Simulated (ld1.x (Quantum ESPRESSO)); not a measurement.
**lawrencium TM: all-electron and pseudo phase curves**

lawrencium, norm-conserving Troullier–Martins (Kleinman–Bylander form), made with ld1.x (Quantum ESPRESSO) 7.5 (LDA (PZ), non-relativistic). Core [Xe] 4f14, reference 5d10 5f14 6s2 6p6 6d0 7s2 7p1. Waves: 6s (bound): rc 2.40 bohr; 6p (bound): rc 2.65 bohr; 5d (bound): rc 1.05 bohr; 5f (bound): rc 1.00 bohr. Local part: all-electron potential smoothed inside 2.40 bohr (lloc = -1). Core correction: none.

Occupied shells without a wave of their own: 7p, 7s. They enter only through the test configuration that unscreens the potential.

The phase is arctan(r·u′/u) with u = r·R(r), unwrapped; energies in Ry, scanned from -14 to 5 Ry. A pole is an energy at which the radial function vanishes at the test radius. The pseudo phase is shifted by a multiple of π to meet the all-electron one at the reference energy, and phase errors are pseudo minus all-electron; the curves can meet again beyond the range given. Levels narrower than the energy grid can be missing from the lists of poles. n/a: not evaluated, since a narrow level or a reset projector energy made the automatic matching unsafe.

```tsv
channel	radius (bohr)	reference energy (Ry)	poles, all-electron	poles, pseudo	unbroken range about the reference energy with phases within 0.05 rad	phase error 1 Ry above the reference energy (rad)
s	2.88	-3.55	-3.47, 2.95	-3.47, 2.83	below -0.3	+0.001
p	2.88	-2.24	-2.05, 4.10	-2.05, 4.73	below 0.1	+0.006
d	2.88	-12.18	0.32	1.29	below -1.4	+0.000
f	2.88	-1.93	3.33	3.84	n/a	n/a
```

Phases in the f channel:

```csv
E (Ry),all-electron,pseudo
-14.00,1.479,1.479
-13.04,1.476,1.476
-12.08,1.473,1.473
-11.12,1.469,1.469
-10.16,1.464,1.464
-9.20,1.459,1.459
-8.24,1.453,1.453
-7.28,1.446,1.446
-6.32,1.437,1.437
-5.36,1.426,1.426
-4.40,1.412,1.412
-3.44,1.393,1.393
-2.48,1.361,1.362
-1.52,-1.798,-1.797
-0.56,-1.883,-1.879
0.40,-2.104,-2.077
1.36,-3.545,-3.234
2.32,-4.523,-4.440
3.28,-4.706,-4.652
4.24,-4.813,-4.748
```

Timing: the run behind this took 2.5 s of wall time on one thread (processor not recorded).
